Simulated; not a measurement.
The numbers below are computed, except where a source is named.
Task: Coherent X-ray form factor from a spherical all-electron density. Code: a radial shooting solver on a logarithmic mesh with Libxc functionals. Model: scalar-relativistic Kohn-Sham, SCAN, spin-polarised, spherical densities, finite nucleus; meta-GGA in the generalised Kohn-Sham scheme; Fermi nuclear charge, rms radius of each element as measured or else 0.836 A^(1/3) + 0.57 fm.

sin(theta)/lambda (1/angstrom)  f0 (electrons)
0.05                                    89.198
0.1                                     85.116
0.15                                    80.540
0.2                                     76.064
0.25                                    71.789
0.3                                     67.788
0.4                                     60.752
0.5                                     54.824
0.6                                     49.692
0.8                                     41.280
1                                       34.877
1.25                                    28.709
1.5                                     23.830
2                                       17.316

The species is in the configuration that NIST lists as its ground one. Which atom or ion scatters so?

Result: Neutral protactinium, [Rn] 5f2 6d1 7s2. Extrapolating in s^2 from the first two rows gives f0(0) = 90.6, near the electron count 91; among species with that count, the fall with angle is slower the higher Z, and the table is that of Z = 91; from so few rows the species is fixed only to a neighbour or two.

The calculation behind this needed 1.2 s of wall time on one thread (processor not recorded).
